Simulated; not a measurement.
B3LYP has the VWN-RPA correlation part, as in Gaussian. 

adamantane-like cage (HGe)3(ethylGe)O6 (charge 0, multiplicity 1)

These are B3LYP-D3(BJ)/def2-SVP // PBE0-D3(BJ)/def2-SVP values and carry that method's errors.

The HOMO is -8.31 eV, the dipole moment comes out as 1.47 D and the LUMO is -0.26 eV. The HOMO–LUMO gap is 8.05 eV and the total energy comes out as -8839.4681 Ha.

```xyz
20

Ge     0.5800     0.1601     0.1899
Ge     0.3988    -2.1890    -1.7273
Ge    -1.6115     0.0658    -1.9168
Ge    -1.6963    -1.8422     0.4294
O      1.4174    -1.0780    -0.7862
O     -0.4696     1.0352    -0.9637
O     -0.5494    -0.7517     1.2341
O     -2.5908    -0.8344    -0.7338
O     -0.7053    -2.9465    -0.5547
O     -0.6257    -1.1577    -2.7541
H      1.1999    -3.2029    -2.5239
H     -2.4547     0.8944    -2.8691
H     -2.6084    -2.5756     1.3963
C      1.7331     1.3339     1.1761
C      0.9577     2.4445     1.8760
H      2.4671     1.7331     0.4585
H      2.2889     0.7065     1.8904
H      1.6381     3.1103     2.4283
H      0.3982     3.0584     1.1546
H      0.2328     2.0358     2.5959
```
Charge 0, spin multiplicity 1.
